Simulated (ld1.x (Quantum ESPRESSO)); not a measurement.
# PBEsol PAW dataset for rhenium, scalar-relativistic all-electron reference.

* Element: Re (Z = 75)
* Generator: ld1.x (Quantum ESPRESSO) 7.5
* Type: PAW
* Functional: PBEsol
* Relativity: scalar-relativistic
* Frozen core: [Xe] 4f14
* Valence charge: 7
* Reference configuration: 5d5 6s2 6p0
* Partial waves: 6s (bound): rcut 1.70, rcutus 2.05 bohr; 6s channel at 2.3 Ry: rcut 1.70, rcutus 2.05 bohr; 6p (bound, empty): rcut 2.10, rcutus 2.60 bohr; 6p channel at 4.5 Ry: rcut 2.10, rcutus 2.60 bohr; 5d (bound): rcut 1.70, rcutus 2.05 bohr; 5d channel at 1.7 Ry: rcut 1.70, rcutus 2.05 bohr
* Local potential: all-electron potential smoothed inside 1.65 bohr (lloc = -2)
* Core correction: Bessel-smoothed model core inside 1.35 bohr
* Augmentation charge: PSQ, inside the norm-conserving radii

All-electron outer shells of the reference configuration (PBEsol, scalar-relativistic, ld1.x):

```tsv
shell	level (eV)	outermost node (bohr)	outermost maximum (bohr)
5p	-47.03	0.56	1.06
4f	-42.34	–	0.41
6s	-5.98	1.24	2.57
5d	-5.40	0.62	1.43
6p	-1.29	1.48	3.61
```

Question: Is a potential produced?

Answer: No. ld1.x (Quantum ESPRESSO) 7.5 stopped with "new_paw_hamiltonian: negative rho": the pseudo-density turned negative during the self-consistent test, most likely because a state had been found with a wrong node count and its wave set to zero before. Before that it printed "Warning: n=1, l=0 expected 0 nodes, found 1".

The run behind this lasted 0.82 s of wall time on one thread (processor not recorded).
